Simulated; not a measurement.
Reactions of CH5ClSiTe, SMILES `ClC[SiH2][TeH]`.

Gas-phase electronic energies from the program, PBE0-D4/def2-TZVP geometries. CBS: MP2 limit from def2 TZ/QZ plus the TZ coupled-cluster correction, frozen cores. This one scheme is used for every species, atoms too. DFT in def2-TZVPP. No spin–orbit coupling; open shells (•) take unrestricted orbitals. Spin–orbit coupling would lower the free atoms: a little for C, Cl, Si; strongly for Te. def2 core potentials past Kr. Bonds to Ge, Se, Te are less sure, by a few kJ/mol each and by 10 to 20 or more in all where they break to atoms, as the def2 sets lack core-valence functions. Scalar relativity is left out up to krypton. Each species was taken in one conformer, which may not be the lowest.

```csv
reaction,MP2/CBS(def2) (eV),HF/CBS(def2) (eV),B2PLYP (eV),CCSD(T)/CBS(def2) (eV)
`ClC[SiH2][TeH]` + `O[CH]([SiH3])[GeH3]` → `OC([SiH3])[TeH]` + `ClC[SiH2][GeH3]`,0.59,0.66,0.53,0.53
`ClC[SiH2][TeH]` + `C=N` → `C=N[SiH2][TeH]` + `CCl`,-0.55,-0.62,-0.56,-0.51
`ClC[SiH2][TeH]` + H₂O → `O[SiH2][TeH]` + `CCl`,-0.94,-1.21,-1.06,-0.94
`ClC[SiH2][TeH]` → C• + Cl• + 5 H• + Si• + Te•,28.47,20.38,27.61,28.29
`ClC[SiH2][TeH]` + H₂Se → `ClC[SiH2][SeH]` + H₂Te,0.03,-0.05,-0.02,0.00
`ClC[SiH2][TeH]` + NH₃ → `N[SiH2]CCl` + H₂Te,0.25,-0.03,0.09,0.18
`ClC[SiH2][TeH]` + H₂ → `C[SiH2][TeH]` + HCl,-0.93,-1.16,-1.01,-0.97
`ClC[SiH2][TeH]` + `[SiH3][NH][AlH][SeH]` → `ClC[SiH2][SeH]` + `[SiH3][NH][AlH][TeH]`,0.04,0.03,0.04,0.04
`ClC[SiH2][TeH]` + `NCBCl` → `ClC[SiH2]Cl` + `NCB[TeH]`,-0.06,-0.07,-0.06,-0.07
`ClC[SiH2][TeH]` + `C=C[SiH3]` → `C=C([SiH3])CCl` + `[SiH3][TeH]`,0.27,0.26,0.26,0.27
```

Largest T1 diagnostic: 0.013, for `NCB[TeH]`.

Wall-clock times of runs on species here (2 to 12 atoms): PBE0-D4/def2-TZVPP single point (25 runs), 0.05 to 7.5 s each on 2 to 4 threads; PBE0-D4/def2-TZVP vibrational analysis (15 runs), 0.15 s to 4 min each on 2 threads; PBE0-D4/def2-TZVP relaxation (25 runs), 0.15 to 77 s each on 2 to 4 threads; CCSD(T)/def2-TZVPP single point (25 runs), 0.1 s to 6.5 min each on 2 to 4 threads. They ran on various AMD EPYC, Arm Neoverse and Intel Xeon processors (where recorded). Some hosts were shared, so the times are rough. The program was a development build.
